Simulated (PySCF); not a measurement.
C₇H₁₀NOP.
Cartesian coordinates in Å at the GFN2-xTB level; atoms count from 1:
```
atom  x, y, z in Å
C1    -0.7441    3.3015    0.8702
C2    -0.6074    2.1662    0.4966
P3    -0.4689    0.5640   -0.2628
N4    -0.5007    0.4528   -1.8179
C5    -1.8225   -0.3762    0.6513
C6    -1.6429   -1.8582    0.5479
O7    -2.7704    0.1902    1.1210
C8     1.1185   -0.0624    0.3208
C9     1.8026   -1.0967   -0.5247
C10    2.3125    0.3013   -0.5175
H11   -0.8516    4.2782    1.2456
H12   -1.3570    0.7634   -2.2560
H13   -0.9019   -2.1695    1.2845
H14   -1.2523   -2.0945   -0.4422
H15   -2.5764   -2.3855    0.7320
H16    1.2321   -0.0957    1.3989
H17    1.2858   -1.4208   -1.4153
H18    2.3715   -1.8672   -0.0253
H19    2.1274    0.8972   -1.3984
H20    3.2406    0.5224   -0.0117
```

Definitions: NICS(0) = −σiso at the ring centroid; NICS(1) = −σiso and NICS(1)zz = −σzz at ±1 Å along the ring normal z. Level: GIAO PBE0/pcSseg-1 (PySCF, non-relativistic, gas phase) on the GFN2-xTB geometry, one conformer.

Ring bond lengths (Å), with Mayer bond orders in brackets: C8–C9 1.501 (0.94), C9–C10 1.488 (0.99), C10–C8 1.504 (0.93).

Q: Give the NICS values of each ring in ppm.

A: 
| ring | type | NICS(0) | NICS(1), two faces | NICS(1)zz, two faces | rms pucker (Å) | centre to ring atoms, mean (Å) |
| --- | --- | --- | --- | --- | --- | --- |
| C8–C9–C10 | 3-membered carbocycle; formal bonds all single | -45.4 | -8.3 / -10.0 | -23.9 / -26.1 | 0.00 | 0.86 |

Q: What do they say, and how far can they be read as aromaticity?

A: 
- C8–C9–C10: mean NICS(1)zz -25.0 ppm, shielded. C8, C9, C10 have four or more neighbours; no verdict on aromaticity is drawn. NICS(0) lies 36 ppm below the mean NICS(1).

Q: What field does 14.1 T along the ring normal induce along that normal at the first NICS(1) probe listed for ring C8–C9–C10, 1 Å off the ring?

A: NICSzz × B0 = -23.9 ppm × 14.1 T = -337 μT, against the applied field.

Q: List the ring angles and the Hirshfeld charges of the ring atoms.

A: 
- C8–C9–C10: C8 59.4° (-0.087 e), C9 60.4° (-0.081 e), C10 60.2° (-0.077 e); sum 180.0° against 180° for a flat convex ring.

Q: What are the shieldings of the ring atoms and their hydrogens in the same run (means over atoms taken as equivalent)?

A: 
```tsv
atoms	environment	σ isotropic (ppm)
C8	sp3 carbon bound to phosphorus	176.7
C9	three-membered-ring carbon	181.7
C10	three-membered-ring carbon	183.2
H16	methine hydrogen	30.94
H17	methylene hydrogen	30.06
H18	methylene hydrogen	30.89
H19	methylene hydrogen	30.24
H20	methylene hydrogen	30.86
```

Cost: the PBE0/pcSseg-1 NMR shielding run behind this (20 atoms in its input) took 50 s of wall time on one thread (processor not recorded).
